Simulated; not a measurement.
A geometry optimisation was started from the structure below. C2H5AlO (intended: SMILES [CH3][AlH][CH]=O), bond C1-H5 stretched by 0.5 A.

```xyz
9

C     -1.5098    -0.2861    -0.2319
Al     0.1371     0.6617     0.3618
C      1.9045    -0.0668    -0.0972
O      2.9152     0.5114     0.2650
H     -1.5247    -1.7716     0.3870
H     -2.4032     0.2704     0.1184
H     -1.5214    -0.3466    -1.3395
H      0.0224     2.0103     1.2089
H      1.9799    -0.9828    -0.6725
```
Charge 0, spin multiplicity 1.

Level of theory: B3LYP (VWN5)/def2-TZVP, restricted.

After 75 energy evaluations the energy has fallen by 212.2 kJ/mol and it rearranges. Against the start: Newly counted as bonds: C1–H5 (1.61 → 1.09 Å), Al2–O4 (2.78 → 1.97 Å). The end point (C1): minimum.

Final geometry:
```xyz
9

C     -1.4412    -0.4085    -0.0397
Al     0.1537     0.7122     0.0810
C      1.8955    -0.0574    -0.3522
O      1.7209    -0.1681     0.8874
H     -1.2039    -1.4729    -0.1063
H     -2.0907    -0.2652     0.8291
H     -2.0346    -0.1487    -0.9221
H      0.1549     2.2610     0.3752
H      2.8454    -0.4525    -0.7524
```

The intended structure (SMILES [CH3][AlH][CH]=O) lies 25.51 kJ/mol higher at this level, as relaxed from a Cs start; it stays Cs and has two small imaginary frequencies (29i and 19i cm⁻¹), so it is not a confirmed minimum. On the way the run lingered on a plateau 25.54 kJ/mol above its end. Bonds are judged by distance (1.2 times the sum of covalent radii, 1.32 for bridging hydrogen, 1.5 where pieces are held stiffly; atoms across a flat four-ring of two O, N, S or halogen bridges, and doubly bridged s-block atoms, are not joined).
